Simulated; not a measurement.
Reactions of `[CH3][Al]([CH3])[CH2]F`.

Isolated molecules relaxed with PBE0-D4/def2-TZVP; ΔE leaves out vibrations. CCSD(T)/CBS is the MP2 limit (def2-TZVPP, def2-QZVPP) plus CCSD(T) − MP2 in def2-TZVPP, frozen cores. This one scheme is used for every species. DFT in def2-TZVPP. For Br, Se outer-core shells are correlated without core-valence functions, which leaves a few kJ/mol of doubt a bond. Scalar relativity is left out up to krypton. Each species was taken in one conformer, which may not be the lowest.

```tsv
reaction	HF/CBS(def2) (kcal/mol)	ωB97M-V (kcal/mol)	B2PLYP (kcal/mol)
`[CH3][Al]([CH3])[CH2]F` + `C[SiH](F)C#N` → `[CH3][AlH][CH2]F` + `C[Si](C)(F)C#N`	-3.1	-3.0	-2.2
`[CH3][Al]([CH3])[CH2]F` + `O[SiH2][SiH3]` → `CO[SiH2][SiH3]` + `[CH3][AlH][CH2]F`	18.7	23.3	22.7
`[CH3][Al]([CH3])[CH2]F` + `OB(O)O` → `[CH3][Al]([CH3])[O]B(O)O` + `CF`	-45.4	-40.6	-42.2
`[CH3][Al]([CH3])[CH2]F` + `CC(C)S` → `CC(C)[S][Al]([CH3])[CH3]` + `CF`	-33.1	-32.3	-32.7
`[CH3][Al]([CH3])[CH2]F` + `[AlH2][SiH3]` → `[CH3][AlH][CH3]` + `F[CH2][AlH][SiH3]`	0.1	0.1	0.0
`[CH3][Al]([CH3])[CH2]F` + `FC(Br)(Br)Br` → `[CH3][Al]([F])[CH2]F` + `CC(Br)(Br)Br`	-64.2	-59.9	-62.1
`[CH3][Al]([CH3])[CH2]F` + HCl → `[CH3][Al]([CH3])[Cl]` + `CF`	-52.4	-47.2	-48.3
`[CH3][Al]([CH3])[CH2]F` + H₂Se → `[CH3][Al]([CH3])[SeH]` + `CF`	-39.0	-35.7	-36.8
```

Question: Give the CCSD(T)/CBS values in the same order. (Best estimate.)

Answer: Computed: -2.4, 23.8, -41.7, -34.0, 0.3, -64.4, -47.9, -37.7 kcal/mol.

Largest T1 diagnostic: 0.012, for `O[SiH2][SiH3]`.

Wall-clock times of runs on species here (2 to 20 atoms): PBE0-D4/def2-TZVPP single point (21 runs), 0.2 to 13 s each on 2 to 4 threads, plus one NVIDIA H100 GPU for 2 of the runs; PBE0-D4/def2-TZVP vibrational analysis (17 runs), 1.5 s to 3.7 min each on 2 to 4 threads, plus one NVIDIA H100 GPU for one of the runs. They ran on various AMD EPYC and Arm Neoverse processors (where recorded). Some hosts and some GPUs were shared, so the times are rough. The program was a development build.
